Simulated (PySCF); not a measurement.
## Electronic structure of Po²⁺ (polonium, charge +2) at the PBE level

Configuration: [Xe] 4f14 5d10 6s2 6p2, high-spin 3P determinant. Calculation: PySCF 2.14, in aug-cc-pVQZ-PP with ECP60MDF (7s7p5d3f2g, 92 functions); scalar relativity through the core potential.

| Item | Value |
| --- | --- |
| Total energy | -236.8518 hartree |
| One-electron energy | -396.7683 hartree |
| Hartree (Coulomb) energy | 177.6758 hartree |
| Exchange-correlation energy | -17.7593 hartree |
| ⟨S²⟩ | 2.0012 |
| ⟨L²⟩ | 2.004 |
| Sum of ⟨r⟩ | 28.10 bohr |
| Sum of ⟨r²⟩ | 45.62 bohr² |
| Traceless quadrupole moment −½Σ⟨3z² − r²⟩ along its main axis | 2.61 e·bohr² |

| shell | electrons | mean orbital energy (hartree) | spread (hartree) | rms radius, mean of both spins (bohr) |
| --- | --- | --- | --- | --- |
| 5s α | 1 | -6.97967 | 0 | 0.868 |
| 5s β | 1 | -6.97340 | 0 | 0.868 |
| 5p α | 3 | -4.61484 | 0.02045 | 0.985 |
| 5p β | 3 | -4.60943 | 0.02547 | 0.985 |
| 5d α | 5 | -1.88987 | 0.02178 | 1.26 |
| 5d β | 5 | -1.87815 | 0.03070 | 1.26 |
| 6s α | 1 | -1.26590 | 0 | 2.09 |
| 6s β | 1 | -1.21496 | 0 | 2.09 |
| 6p α | 2 | -0.80186 | 0 | 2.62 |

Energies and moments cover only the electrons outside the core potential. Spin-orbit coupling is strong in this species (close to jj coupling), so the high-spin LS determinant is a model state, not a physical level.
